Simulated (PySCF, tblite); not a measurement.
Isomers of C2H14Si4. Calculated harmonic vibrations of the isolated species, GFN2-xTB (tblite), most abundant isotopes, no scaling. This tight-binding method is rough: wavenumbers can miss measured ones by several per cent, in bad cases by 10 to 20. Modes of hydrogen on silicon can be 10 to 20 % off. One conformer each.

Electronic energies: PBE0/pcSseg-1 single points on the GFN2-xTB geometries (PySCF, gas phase).

| SMILES | electronic energy, lowest = 0 (kJ/mol) |
| --- | --- |
| CC[Si@H]([SiH3])[SiH2][SiH3] | 36.6 |
| CC[Si]([SiH3])([SiH3])[SiH3] | 34.1 |
| CC[SiH2][SiH]([SiH3])[SiH3] | 29.7 |
| C[Si@H]([SiH3])[Si@@H](C)[SiH3] | 0.0 |
| [SiH3]C[SiH2]C([SiH3])[SiH3] | 15.9 |

Task: How do GFN2-xTB zero-point energies change the relative energies?

Result: 
```tsv
SMILES	ZPE (kJ/mol)	of it from modes above 1550 cm⁻¹	electronic (kJ/mol)	with ZPE, lowest = 0 (kJ/mol)	lowest mode (cm⁻¹)	rings
C[Si@H]([SiH3])[Si@@H](C)[SiH3]	361.6	213.2	0.0	0.6	1	0
[SiH3]C[SiH2]C([SiH3])[SiH3]	345.1	199.8	15.9	0.0	30	0
CC[SiH2][SiH]([SiH3])[SiH3]	360.8	207.8	29.7	29.5	15i	0
CC[Si]([SiH3])([SiH3])[SiH3]	359.2	209.2	34.1	32.3	18	0
CC[Si@H]([SiH3])[SiH2][SiH3]	360.2	207.6	36.6	35.7	25	0
```

The zero-point energies span 16.5 kJ/mol, from `[SiH3]C[SiH2]C([SiH3])[SiH3]` to `C[Si@H]([SiH3])[Si@@H](C)[SiH3]`. Slightly imaginary modes are left out of the zero-point energy: `CC[SiH2][SiH]([SiH3])[SiH3]` 14.6i cm⁻¹. With it `[SiH3]C[SiH2]C([SiH3])[SiH3]` becomes the lowest.

Task: And how do the electronic energies of GFN2-xTB itself compare?

Result: `C[Si@H]([SiH3])[Si@@H](C)[SiH3]` 73.0; `[SiH3]C[SiH2]C([SiH3])[SiH3]` 0.0; `CC[SiH2][SiH]([SiH3])[SiH3]` 60.2; `CC[Si]([SiH3])([SiH3])[SiH3]` 58.7; `CC[Si@H]([SiH3])[SiH2][SiH3]` 57.1 kJ/mol, lowest = 0. Against the energies above, taken from the same isomer `C[Si@H]([SiH3])[Si@@H](C)[SiH3]`, the largest difference is 88.9 kJ/mol.

Wall-clock times with 20 atoms in the input: PBE0/pcSseg-1 NMR shielding in PySCF (5 runs), 39 to 79 s each. They ran on one thread of Arm Neoverse N1 or Arm Neoverse V1. Each time covers all that its run computed. The hosts were shared with other jobs.
